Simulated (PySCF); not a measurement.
C7H11N.
SMILES with atom numbers: `[CH2:1]=[C:2]([CH3:3])/[CH:4]=[N:5]\[C:6](=[CH2:7])[CH3:8]` (hydrogens: H9, H10 on C1; H11, H12, H13 on C3; H14 on C4; H15, H16 on C7; H17, H18, H19 on C8)

Geometry (GFN2-xTB, Å), atoms numbered from 1 in this order:
```xyz
19
C7H11N angstrom
C      2.5902   -1.4578    0.0202
C      1.4760   -0.7281   -0.0448
C      1.4836    0.7483    0.2070
C      0.2221   -1.3984   -0.4035
N     -0.9660   -0.9782   -0.4004
C     -1.5076    0.1930    0.0666
C     -1.5845    0.4888    1.3646
C     -2.2085    0.9907   -0.9974
H      3.5413   -1.0215    0.2770
H      2.5869   -2.5188   -0.1669
H      2.5037    1.1253    0.2174
H      1.0148    0.9761    1.1626
H      0.9221    1.2692   -0.5659
H      0.3455   -2.4198   -0.7608
H     -1.1199   -0.1324    2.1114
H     -2.1621    1.3255    1.7135
H     -1.4951    1.3408   -1.7432
H     -2.9372    0.3606   -1.5044
H     -2.7151    1.8459   -0.5605
```

Computed at PBE0/pcSseg-1 (PySCF, non-relativistic), with Q(14N) = 0.02044 b: N5, 14N (I = 1): χzz = -4.908 MHz, η = 0.294.

(1) Find the zero-field quadrupole resonance frequencies of 14N at N5.

## Answers

(1) From ν± = (3/4)|χ|(1 ± η/3) and ν0 = |χ|η/2: ν+ 4.041 MHz, ν− 3.320 MHz, ν0 0.721 MHz (imine nitrogen).

In a crystal, neighbours and librations shift these lines. The structure is a single GFN2-xTB conformer in the gas phase; no vibrational or solvent corrections. GFN2-xTB bond lengths can be off by several hundredths of an ångström, more for odd bonds, and the gradients follow them. With a basis this small, the couplings can be 20 % off.

These values come from a run that also computed NMR shieldings. Time: 33 s wall. Hardware: one thread, Arm Neoverse V1, no GPU, on a shared host.
